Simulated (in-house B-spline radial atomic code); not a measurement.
Ionisation energies along the 75-electron series, configuration 1s2 2s2 2p6 3s2 3p6 3d10 4s2 4p6 4d10 4f14 5s2 5p6 5d3/2(4) 5d5/2(3), as differences of self-consistent energies. Dirac energy differences include first-order Breit, QED and recoil terms. NIST's values go from ground level to ground level; the uncertainty of those that are theory runs from under 0.1 % in few-electron ions to several per cent in heavy many-electron ones. Computed with a B-spline radial code for spherical atoms: Dirac-Hartree-Fock, jj configuration that fills j = l - 1/2 first, finite nuclei.

For ions that NIST doesn't list, the configuration is carried over from the isoelectronic series.

A number in brackets counts the electrons of a j subshell.

```csv
ion,configuration after,ionisation energy (eV),IE/(q+1)² (eV),-ε less Coulomb ΔSCF (eV),Breit and QED recoil part (eV),tabulated value (eV),tabulated kind,computed minus tabulated (eV)
Hs33+,[Xe] 4f14 5d3/2(4) 5d5/2(2),1099.8,0.9514,0.86727,-0.54403,1101,tabulated theory,-1.2
Mt34+,[Xe] 4f14 5d3/2(4) 5d5/2(2),?,?,?,?,?,tabulated theory,?
Ds35+,[Xe] 4f14 5d3/2(4) 5d5/2(2),1207.4,0.93167,0.87032,-0.63013,1208,tabulated theory,-0.6
Rg36+,[Xe] 4f14 5d3/2(4) 5d5/2(2),1262.9,0.92253,0.87184,-0.67594,-,-,-
Cn37+,[Xe] 4f14 5d3/2(4) 5d5/2(2),1319.6,0.91382,0.87337,-0.72365,-,-,-
Fl39+,[Xe] 4f14 5d3/2(4) 5d5/2(2),?,?,?,?,-,-,-
Mc40+,[Xe] 4f14 5d3/2(4) 5d5/2(2),?,?,?,?,-,-,-
Lv41+,[Xe] 4f14 5d3/2(4) 5d5/2(2),1557.2,0.88279,0.87941,-0.93399,-,-,-
Ts42+,[Xe] 4f14 5d3/2(4) 5d5/2(2),1619.5,0.87586,0.88087,-0.99162,-,-,-
Og43+,[Xe] 4f14 5d3/2(4) 5d5/2(2),1682.8,0.86921,0.88231,-1.0514,-,-,-
```

Fill in the row of Mt34+.

ionisation energy (eV): 1153.1; IE/(q+1)² (eV): 0.94128; -ε less Coulomb ΔSCF (eV): 0.86879; Breit and QED recoil part (eV): -0.58616; tabulated value (eV): 1154; computed minus tabulated (eV): -0.9.

Fill in the row of Fl39+.

ionisation energy (eV): 1436.2; IE/(q+1)² (eV): 0.8976; -ε less Coulomb ΔSCF (eV): 0.87642; Breit and QED recoil part (eV): -0.82486.

Fill in the row of Mc40+.

ionisation energy (eV): 1496.1; IE/(q+1)² (eV): 0.89003; -ε less Coulomb ΔSCF (eV): 0.87792; Breit and QED recoil part (eV): -0.87841.

Time and hardware: 20 timed runs behind this needed 0.74 to 1.8 s of wall time each (median 1.1 s), on one thread (processor not recorded).
